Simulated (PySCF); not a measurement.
C$_{2}$H$_{6}$BO$_{3}$ (SMILES COB([O])OC), doublet, geometry from GFN2-xTB.

Input for PySCF:
```python
from pyscf import gto, scf, dft

mol = gto.Mole()
mol.atom = '''
    C     1.89015265   -0.33556349    1.03577895
    O     0.54829561   -0.31085403    0.65990196
    B     0.05977455    0.31889220   -0.52195332
    O     0.88731364    0.90391577   -1.30066654
    O    -1.30614256    0.19594620   -0.65525112
    C    -2.08635764   -0.47654888    0.28250663
    H     2.28055546    0.67262022    1.19961710
    H     2.50611279   -0.85163567    0.29418992
    H     1.92245532   -0.89085602    1.97864220
    H    -2.81906205    0.21647431    0.70622354
    H    -2.59234078   -1.31564720   -0.20387592
    H    -1.45509708   -0.86480594    1.09338195
'''
mol.basis = 'def2-sv(p)'
mol.spin = 1
mol.verbose = 4
mol.build()

mf = dft.UKS(mol)
mf.xc = 'tpssh'
mf = mf.density_fit(auxbasis='def2-universal-jkfit')
mf.kernel()
mf.analyze()
```

Give the <S^2> at the level PySCF with DF-TPSSH/def2-SV(P).

0.754

What dipole moment does DF-TPSSH/def2-SV(P) give?

2.36 D

Give the total energy at the level DF-TPSSH/def2-SV(P).

-330.1377 Eh

Give the HOMO energy at the level DF-TPSSH/def2-SV(P).

-7.29 eV

Predict the nuclear repulsion energy from DF-TPSSH/def2-SV(P).

233.6236 Eh

What is the computed number of basis functions (DF-TPSSH/def2-SV(P))?

96

These values belong to the state on which the SCF converged, which isn't shown to be the lowest.
